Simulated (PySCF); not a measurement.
Isomers of C6H13NOSi, one GFN2-xTB conformer each. Single-point energies are computed at PBE0/pcSseg-1 (PySCF, gas phase, no added dispersion term), electronic only.

Problem. Rank them by PBE0/pcSseg-1 energy, lowest first (kcal/mol).
A. `[CH3:1][NH:2][C:3](=[O:4])/[CH:5]=[CH:6]/[SiH:7]([CH3:8])[CH3:9]` with C1–N2–C3–O4 -2°, N2–C3–C5–C6 -175°, C5–C6–Si7–C8 135°
B. `[CH3:1][C:2]#[C:3][CH2:4][Si@H:5]([NH2:6])[O:7][CH2:8][CH3:9]` with C3–C4–Si5–N6 -57°, C4–Si5–N6–H -176° and 48°, C4–Si5–O7–C8 54°, Si5–O7–C8–C9 65°
C. `[CH3:1]/[N:2]=[CH:3]/[C@@H:4]1[CH2:5][O:6][CH2:7][CH2:8][SiH2:9]1` with N2–C3–C4–C5 -141°, C3–C4–C5–O6 -178°, C4–C5–O6–C7 73°, C5–O6–C7–C8 -73°, O6–C7–C8–Si9 56°
D. `[CH3:1][C:2](=[O:3])[C@@H:4]1[CH2:5][C@@:6]1([SiH3:7])[CH2:8][NH2:9]` with C1–C2–C4–C5 -132°, C5–C6–C8–N9 36°, C6–C8–N9–H -71° and 171°
E. `[SiH3:1][O:2]/[CH:3]=[CH:4]/[N:5]1[CH2:6][CH2:7][CH2:8][CH2:9]1` with Si1–O2–C3–C4 0°, C3–C4–N5–C6 162°, C4–N5–C6–C7 -142°, N5–C6–C7–C8 -29°, C6–C7–C8–C9 39°, C7–C8–C9–N5 -34°
F. `[CH2:1]=[N:2][C:3](=[CH2:4])[O:5][SiH2:6][CH:7]([CH3:8])[CH3:9]` with C1–N2–C3–C4 -41°, N2–C3–O5–Si6 1°, C3–O5–Si6–C7 179°, O5–Si6–C7–C8 -62°
G. `[H]/[N:9]=[CH:8]/[C:5]([SiH2:4][C:2]([CH3:1])=[O:3])([CH3:6])[CH3:7]` with C1–C2–Si4–C5 -141°, C2–Si4–C5–C6 -61°, Si4–C5–C8–N9 7°
H. `[CH2:1]=[N:2][C:3](=[O:4])[C@@H:5]([SiH3:6])[CH:7]([CH3:8])[CH3:9]` with C1–N2–C3–O4 91°, N2–C3–C5–Si6 112°, C3–C5–C7–C8 66°
I. `[CH2:1]=[CH:2]/[C:3]([CH3:4])=[N:5]\[C@@H:6]([SiH3:7])[O:8][CH3:9]` with C1–C2–C3–C4 11°, C3–N5–C6–Si7 -94°, N5–C6–O8–C9 76°

Solution. A (0.0), B (9.5), F (24.2), E (25.2), G (31.7), H (32.4), C (33.1), D (36.1), I (60.0).

As drawn, the lowest has a C=O bond, an N–H bond and a C(=O)–N unit, which the highest lacks; the highest has a C=N bond, which the lowest lacks. Neighbours under 2.5 kcal/mol apart (C=NC(=C)O[SiH2]C(C)C and [SiH3]O/C=C/N1CCCC1; [H]/N=C/C(C)(C)[SiH2]C(C)=O and C=NC(=O)[C@@H]([SiH3])C(C)C; C=NC(=O)[C@@H]([SiH3])C(C)C and C/N=C/[C@@H]1COCC[SiH2]1) can change places with a better method, another conformer or zero-point energy. GFN2-xTB itself gives, in the same order: 56.1, 31.3, 31.6, 0.0, 66.5, 46.3, 49.0, 54.2, 64.2. GFN2-xTB puts [SiH3]O/C=C/N1CCCC1 lowest instead; measured from each level's own lowest isomer, the values differ by up to 56.1 kcal/mol (CNC(=O)/C=C/[SiH](C)C: 56.1 against 0.0).

Problem. Which frontier levels, dipoles and rotational constants go with these structures?

Solution. 
```csv
SMILES,"HOMO (eV, PBE0/pcSseg-1)",LUMO (eV),dipole (D),"A, B, C (MHz)"
CNC(=O)/C=C/[SiH](C)C,-7.31,-1.15,3.62,"3261, 513.6, 461.5"
CC#CC[Si@H](N)OCC,-6.77,1.22,1.44,"3341, 552.4, 533.9"
C=NC(=C)O[SiH2]C(C)C,-6.57,-1.41,1.64,"3162, 677.9, 583.7"
[SiH3]O/C=C/N1CCCC1,-5.07,0.68,2.48,"4440, 543.9, 499.7"
[H]/N=C/C(C)(C)[SiH2]C(C)=O,-6.35,-0.70,2.80,"2197, 980.6, 947.0"
C=NC(=O)[C@@H]([SiH3])C(C)C,-7.30,-1.05,3.24,"1686, 1068, 809.6"
C/N=C/[C@@H]1COCC[SiH2]1,-7.00,-0.02,1.89,"2937, 755.6, 634.6"
CC(=O)[C@@H]1C[C@@]1([SiH3])CN,-7.05,-0.65,3.63,"1787, 1150, 815.1"
C=C/C(C)=N\[C@@H]([SiH3])OC,-6.78,-1.23,1.40,"1709, 951.8, 778.7"
```

Time and hardware: 9 timed runs behind this (PBE0/pcSseg-1 NMR shielding; inputs of 22 atoms) needed 59 s to 2.9 min of wall time each (median 81 s), on one thread of various Arm Neoverse and Intel Xeon processors. The hosts were shared with other jobs.
